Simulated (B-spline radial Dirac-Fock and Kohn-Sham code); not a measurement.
**Relativistic shifts of the levels of Rf⁸⁶⁺**

System: the Rf⁸⁶⁺ ion, configuration [Ne] 3s2 3p6 (predicted ground configuration).

Both columns are ΔSCF binding energies of the configuration average from a radial B-spline solver: non-relativistic Hartree-Fock with a point nucleus, and Dirac-Fock with a finite nucleus and the Coulomb interaction alone, averaged over the two j levels with weights 2j+1.

```tsv
shell	Hartree-Fock (eV)	Dirac-Fock (eV)	shift (eV)	shift (%)
1s	138295.6	166315.9	+28020.32	+20.26
2s	31017.4	39256.4	+8239.04	+26.56
2p	30404.1	33462.3	+3058.23	+10.06
3s	12834.9	15369.1	+2534.18	+19.74
3p	12566.7	13682.7	+1115.99	+8.88
```

Relativity binds 1s, 2s, 2p, 3s, 3p more strongly, among those listed most of all 2s in relative terms.

Values without a named source are computed, but for edge energies of neutral atoms, which are taken from tables.
